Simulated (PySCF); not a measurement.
Rigid-rotor lines calculated for a species of formula C5H3F3N2O (commonest isotopes; PySCF, PBE0-D3(BJ)/def2-SVP geometry optimisation, gas phase), labelled J(Ka,Kc):

```json
{"transition": "1(1,1) ← 0(0,0)", "MHz": "2236.6"}
{"transition": "2(0,2) ← 1(0,1)", "MHz": "3603.3"}
{"transition": "2(1,1) ← 1(1,0)", "MHz": "4274.7"}
{"transition": "1(0,1) ← 0(0,0)", "MHz": "1920.6"}
{"transition": "2(1,2) ← 1(1,1)", "MHz": "3407.8"}
```

(1) Find the rotational constants.

(2) What moments of inertia, asymmetry and inertial defect follow?

(3) Which dipole components do these lines need?

(4) Predict further lines from these constants: 1(1,0) ← 1(1,1); 1(1,0) ← 1(0,1); 2(2,1) ← 1(1,0); 2(0,2) ← 1(1,1); 2(1,1) ← 2(1,2).

(5) Which structure gave them?

Results:

(1) 1(0,1) ← 0(0,0) is B + C, 2(1,1) ← 1(1,0) is 3B + C and 2(1,2) ← 1(1,1) is B + 3C, so B − C is half the difference of the last two, 433.4 MHz. 1(1,1) ← 0(0,0) is A + C. A = 1493.0, B = 1177.0, C = 743.6 MHz.

(2) I = 505379 MHz·u·Å² over each constant: Ia = 338.50, Ib = 429.37, Ic = 679.66 u·Å²; κ = (2B − A − C)/(A − C) = 0.157 (asymmetric top); Δ = Ic − Ia − Ib = -88.21 u·Å².

(3) μa and μb (a-type: ΔKa even, ΔKc odd; b-type: both odd). The calculation gives |μa| = 2.88 D, |μb| = 2.90 D, |μc| = 0.07 D.

(4) 
| transition | MHz | type | branch |
| --- | --- | --- | --- |
| 1(1,0) ← 1(1,1) | 433 | a | Q |
| 1(1,0) ← 1(0,1) | 749 | b | Q |
| 2(1,1) ← 2(1,2) | 1300 | a | Q |
| 2(0,2) ← 1(1,1) | 3287 | b | R |
| 2(2,1) ← 1(1,0) | 5223 | b | R |

(5) `[H]/N=C/c1cnoc1C(F)(F)F`. Three constants can't fix a structure by themselves; this is the one that was computed:
```xyz
14
C5H3F3N2O angstrom
N      1.611   -1.479    0.344
C      1.659   -0.238    0.081
C      0.446    0.556   -0.100
C      0.354    1.955   -0.360
N     -0.885    2.354   -0.459
O     -1.648    1.245   -0.272
C     -0.875    0.186   -0.062
C     -1.576   -1.130    0.166
F     -1.191   -2.033   -0.725
F     -1.320   -1.599    1.382
F     -2.891   -0.970    0.051
H      2.552   -1.867    0.436
H      2.599    0.335   -0.029
H      1.162    2.678   -0.476
```

The values belong to one conformer with, in the numbering `[H]/[N:1]=[CH:2]/[c:3]1[cH:4][n:5][o:6][c:7]1[C:8]([F:9])([F:10])[F:11]`, N1–C2–C3–C4 178°. Not checked by PBE0-D3(BJ)/def2-SVP frequencies. Constants of a rigid frame at the computed geometry: no zero-point averaging, no centrifugal distortion. Quadrupole hyperfine structure (14N) is left out.

The run took 2.6 min wall on one thread of an Arm Neoverse V2 (shared host). These figures are those of the optimisation.
